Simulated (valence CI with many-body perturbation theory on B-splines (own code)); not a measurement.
## Cm65+: calculated level list

Calculated by relativistic CI+MBPT: three valence electrons over a frozen Dirac-Fock core [Ar] 3d10, a basis of 11 s, 11 p, 9 d, 7 f, 5 g, 2 h, 1 i functions for each j, with the one-electron correlation potential Σ1 (screened to all orders), the two-electron term Σ2, the three-electron term Σ3, Breit, model QED; selected single and double excitations, second order for the rest (own B-spline code, finite nucleus).

No measured spectrum was set against this ion. As an estimate, large intervals hold to a few tenths of a per cent, small ones and those within an open d or f shell to about a per cent.

Levels 1 to 45 of 71, with energies above the lowest level, (4s^2 4p1/2) J=1/2. "Leading %" is the weight of the configuration and term that name the level; weights of strongly mixed levels are sums over their largest components and can fall short. In the jj column 3d3/2^4 stands for four electrons in 3d with j = 3/2. Lifetimes count E1, E2, E3, M1 and M2 decay at the calculated energies, and are blank where another channel may lead or the interval is too uncertain; long ones can be off by a factor of two.

| No. | Configuration | Term | J | E (Ry) | Leading % | Second component | Lifetime | Leading jj |
| --- | --- | --- | --- | --- | --- | --- | --- | --- |
| 1 | 4s2.4p | 2P° | 1/2 | 0.000 | 100 |  |  | 4s^2 4p1/2 (100 %) |
| 2 | 4s.4p2 | 4P | 1/2 | 11.766 | 49 | 32 % 4s.4p2 2S | 12.4 ps | 4s 4p1/2^2 (100 %) |
| 3 | 4s2.4p | 2P° | 3/2 | 29.333 | 99 |  | 1.22 ns | 4s^2 4p3/2 (99 %) |
| 4 | 4s.4p2 | 4P | 3/2 | 39.561 | 88 | 9 % 4s.4p2 2D | 16.9 ps | 4s 4p1/2 4p3/2 (100 %) |
| 5 | 4s.4p2 | 2D | 5/2 | 40.506 | 63 | 36 % 4s.4p2 4P | 28.9 ps | 4s 4p1/2 4p3/2 (99 %) |
| 6 | 4s.4p2 | 2D | 3/2 | 41.735 | 57 | 36 % 4s.4p2 2P | 264 fs | 4s 4p1/2 4p3/2 (95 %) |
| 7 | 4s.4p2 | 2P | 1/2 | 41.925 | 68 | 31 % 4s.4p2 4P | 151 fs | 4s 4p1/2 4p3/2 (99 %) |
| 8 | 4s2.4d | 2D | 3/2 | 47.263 | 95 |  | 109 fs | 4s^2 4d3/2 (95 %) |
| 9 | 4s2.4d | 2D | 5/2 | 52.979 | 98 |  | 957 fs | 4s^2 4d5/2 (98 %) |
| 10 | 4p3 | 2P° | 3/2 | 53.424 | 46 | 26 % 4p3 2D° | 365 fs | 4p1/2^2 4p3/2 (94 %) |
| 11 | 4s.4p.4d | 4F° | 3/2 | 56.587 | 76 | 18 % 4s.4p.4d 2D° | 3.34 ps | 4s 4p1/2 4d3/2 (98 %) |
| 12 | 4s.4p.4d | 4F° | 5/2 | 57.485 | 40 | 33 % 4s.4p.4d 2F° | 11.1 ps | 4s 4p1/2 4d3/2 (99 %) |
| 13 | 4s.4p.4d | 4D° | 1/2 | 58.869 | 54 | 39 % 4s.4p.4d 2P° | 115 fs | 4s 4p1/2 4d3/2 (100 %) |
| 14 | 4s.4p.4d | 2P° | 3/2 | 59.133 | 31 | 30 % 4s.4p.4d 4D° | 97.4 fs | 4s 4p1/2 4d3/2 (95 %) |
| 15 | 4s.4p.4d | 4P° | 5/2 | 63.346 | 39 | 31 % 4s.4p.4d 4D° | 983 fs | 4s 4p1/2 4d5/2 (100 %) |
| 16 | 4s.4p.4d | 4F° | 7/2 | 64.066 | 38 | 38 % 4s.4p.4d 2F° | 1.18 ps | 4s 4p1/2 4d5/2 (98 %) |
| 17 | 4s.4p.4d | 2F° | 5/2 | 64.694 | 51 | 22 % 4s.4p.4d 2D° | 1.06 ps | 4s 4p1/2 4d5/2 (98 %) |
| 18 | 4s.4p.4d | 2P° | 3/2 | 64.865 | 39 | 33 % 4s.4p.4d 2D° | 653 fs | 4s 4p1/2 4d5/2 (96 %) |
| 19 | 4s.4p2 | 4P | 5/2 | 69.419 | 63 | 36 % 4s.4p2 2D | 586 fs | 4s 4p3/2^2 (99 %) |
| 20 | 4p2.4d | 2D | 3/2 | 70.094 | 42 | 33 % 4p2.4d 4F | 3.38 ps | 4p1/2^2 4d3/2 (99 %) |
| 21 | 4s2.4f | 2F° | 5/2 | 71.205 | 99 |  | 1.51 ps | 4s^2 4f5/2 (99 %) |
| 22 | 4s.4p2 | 2S | 1/2 | 71.213 | 68 | 20 % 4s.4p2 4P | 212 fs | 4s 4p3/2^2 (99 %) |
| 23 | 4s.4p2 | 2P | 3/2 | 71.545 | 59 | 31 % 4s.4p2 2D | 103 fs | 4s 4p3/2^2 (99 %) |
| 24 | 4s2.4f | 2F° | 7/2 | 73.083 | 98 |  | 2.14 ps | 4s^2 4f7/2 (98 %) |
| 25 | 4p2.4d | 2D | 5/2 | 76.697 | 35 | 19 % 4p2.4d 4D | 1.01 ps | 4p1/2^2 4d5/2 (97 %) |
| 26 | 4s.4p.4f | 4G | 5/2 | 81.489 | 66 | 12 % 4s.4p.4f 4F | 1.22 ps | 4s 4p1/2 4f5/2 (99 %) |
| 27 | 4s.4p.4f | 4G | 7/2 | 82.233 | 40 | 27 % 4s.4p.4f 2G | 1.38 ps | 4s 4p1/2 4f5/2 (97 %) |
| 28 | 4p3 | 4S° | 3/2 | 82.310 | 54 | 44 % 4p3 2D° | 113 fs | 4p1/2 4p3/2^2 (98 %) |
| 29 | 4p3 | 2D° | 5/2 | 82.444 | 92 |  | 166 fs | 4p1/2 4p3/2^2 (92 %) |
| 30 | 4s.4p.4f | 2D | 5/2 | 82.715 | 29 | 24 % 4s.4p.4f 2F | 1.30 ps | 4s 4p1/2 4f5/2 (98 %) |
| 31 | 4s.4p.4f | 4F | 3/2 | 82.769 | 49 | 39 % 4s.4p.4f 2D | 1.08 ps | 4s 4p1/2 4f5/2 (99 %) |
| 32 | 4p3 | 2P° | 1/2 | 83.302 | 94 | 5 % 4s.4p.4d 2P° | 143 fs | 4p1/2 4p3/2^2 (94 %) |
| 33 | 4s.4p.4f | 4D | 7/2 | 83.524 | 38 | 26 % 4s.4p.4f 4F | 2.29 ps | 4s 4p1/2 4f7/2 (99 %) |
| 34 | 4s.4p.4f | 2G | 9/2 | 84.292 | 40 | 33 % 4s.4p.4f 4G | 2.50 ps | 4s 4p1/2 4f7/2 (99 %) |
| 35 | 4s.4p.4f | 2G | 7/2 | 84.551 | 44 | 26 % 4s.4p.4f 2F | 2.10 ps | 4s 4p1/2 4f7/2 (98 %) |
| 36 | 4s.4p.4f | 2D | 5/2 | 84.709 | 42 | 31 % 4s.4p.4f 2F | 1.63 ps | 4s 4p1/2 4f7/2 (95 %) |
| 37 | 4s.4p.4d | 4D° | 3/2 | 86.827 | 44 | 35 % 4s.4p.4d 4P° | 143 fs | 4s 4p3/2 4d3/2 (99 %) |
| 38 | 4s.4p.4d | 4P° | 1/2 | 86.847 | 83 | 15 % 4s.4p.4d 4D° | 160 fs | 4s 4p3/2 4d3/2 (99 %) |
| 39 | 4s.4p.4d | 4D° | 5/2 | 86.882 | 45 | 24 % 4s.4p.4d 4F° | 124 fs | 4s 4p3/2 4d3/2 (95 %) |
| 40 | 4s.4p.4d | 4F° | 7/2 | 87.300 | 42 | 41 % 4s.4p.4d 2F° | 158 fs | 4s 4p3/2 4d3/2 (96 %) |
| 41 | 4s.4p.4d | 2D° | 3/2 | 88.581 | 60 | 18 % 4s.4p.4d 4P° | 79.3 fs | 4s 4p3/2 4d3/2 (95 %) |
| 42 | 4s.4p.4d | 2F° | 5/2 | 89.121 | 65 | 16 % 4s.4p.4d 2D° | 68.4 fs | 4s 4p3/2 4d3/2 (96 %) |
| 43 | 4s.4p.4d | 2P° | 1/2 | 89.220 | 70 | 23 % 4s.4p.4d 4D° | 68.5 fs | 4s 4p3/2 4d3/2 (95 %) |
| 44 | 4s.4p.4d | 4F° | 9/2 | 91.576 | 100 |  | 2.80 ns | 4s 4p3/2 4d5/2 (100 %) |
| 45 | 4s.4p.4d | 2D° | 5/2 | 92.776 | 45 | 40 % 4s.4p.4d 4P° | 522 fs | 4s 4p3/2 4d5/2 (99 %) |

The ionisation energy to 4s2 1S_0 of the next ion comes out as 4884.1 eV (NIST: 4880 ± 30 eV (theoretical)). All 71 levels together are meant to be complete up to 108.577 Ry.

The run behind this took 1.9 min (wall time) on one thread of AMD EPYC 7B13 (Zen 3). The host was shared, so the time is rough.
